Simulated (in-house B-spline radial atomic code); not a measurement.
Successive ionisation energies of berkelium; each step leads to the configuration of the next row (after the last: [Ar] 3d10). Dirac energy differences include first-order Breit, QED and recoil terms. NIST's values go from ground level to ground level; the uncertainty of those that are theory runs from under 0.1 % in few-electron ions to several per cent in heavy many-electron ones. Computed with a radial B-spline atomic code at the basis-set limit: Dirac-Hartree-Fock, jj configuration that fills j = l - 1/2 first, finite nuclei.

A number in brackets counts the electrons of a j subshell.

```json
{"ion": "Bk58+", "configuration": "[Kr] 4d3/2(3)", "ionisation energy (eV)": "3711.3", "tabulated value (eV)": "3709", "tabulated kind": "tabulated theory", "computed minus tabulated (eV)": "2", "highest orbital": "4d3/2", "largest mean radius (bohr)": "0.29334"}
{"ion": "Bk59+", "configuration": "[Kr] 4d3/2(2)", "ionisation energy (eV)": "3793.8", "tabulated value (eV)": "3797", "tabulated kind": "tabulated theory", "computed minus tabulated (eV)": "-3", "highest orbital": "4d3/2", "largest mean radius (bohr)": "0.29211"}
{"ion": "Bk60+", "configuration": "[Kr] 4d3/2(1)", "ionisation energy (eV)": "3876.9", "tabulated value (eV)": "3877", "tabulated kind": "tabulated theory", "computed minus tabulated (eV)": "0", "highest orbital": "4d3/2", "largest mean radius (bohr)": "0.29089"}
{"ion": "Bk61+", "configuration": "[Ar] 3d10 4s2 4p6", "ionisation energy (eV)": "4202.5", "tabulated value (eV)": "4202", "tabulated kind": "tabulated theory", "computed minus tabulated (eV)": "1", "highest orbital": "4p3/2", "largest mean radius (bohr)": "0.28967"}
{"ion": "Bk62+", "configuration": "[Ar] 3d10 4s2 4p1/2(2) 4p3/2(3)", "ionisation energy (eV)": "4282.7", "tabulated value (eV)": "4281", "tabulated kind": "tabulated theory", "computed minus tabulated (eV)": "2", "highest orbital": "4p3/2", "largest mean radius (bohr)": "0.28841"}
{"ion": "Bk63+", "configuration": "[Ar] 3d10 4s2 4p1/2(2) 4p3/2(2)", "ionisation energy (eV)": "4363.4", "tabulated value (eV)": "4365", "tabulated kind": "tabulated theory", "computed minus tabulated (eV)": "-2", "highest orbital": "4p3/2", "largest mean radius (bohr)": "0.28729"}
{"ion": "Bk64+", "configuration": "[Ar] 3d10 4s2 4p1/2(2) 4p3/2(1)", "ionisation energy (eV)": "4444.5", "tabulated value (eV)": "4445", "tabulated kind": "tabulated theory", "computed minus tabulated (eV)": "0", "highest orbital": "4p3/2", "largest mean radius (bohr)": "0.28619"}
{"ion": "Bk65+", "configuration": "[Ar] 3d10 4s2 4p1/2(2)", "ionisation energy (eV)": "4942.7", "tabulated value (eV)": "4940", "tabulated kind": "tabulated theory", "computed minus tabulated (eV)": "3", "highest orbital": "4p1/2", "largest mean radius (bohr)": "0.26521"}
{"ion": "Bk66+", "configuration": "[Ar] 3d10 4s2 4p1/2(1)", "ionisation energy (eV)": "5035.8", "tabulated value (eV)": "5040", "tabulated kind": "tabulated theory", "computed minus tabulated (eV)": "-4", "highest orbital": "4p1/2", "largest mean radius (bohr)": "0.26438"}
{"ion": "Bk67+", "configuration": "[Ar] 3d10 4s2", "ionisation energy (eV)": "5270.7", "tabulated value (eV)": "5270", "tabulated kind": "tabulated theory", "computed minus tabulated (eV)": "1", "highest orbital": "4s1/2", "largest mean radius (bohr)": "0.26356"}
{"ion": "Bk68+", "configuration": "[Ar] 3d10 4s1", "ionisation energy (eV)": "5362.7", "tabulated value (eV)": "5360", "tabulated kind": "tabulated theory", "computed minus tabulated (eV)": "3", "highest orbital": "4s1/2", "largest mean radius (bohr)": "0.26256"}
```

Run times: 12 timed runs behind this needed 0.3 to 0.94 s of wall time each (median 0.48 s), on one thread (processor not recorded).
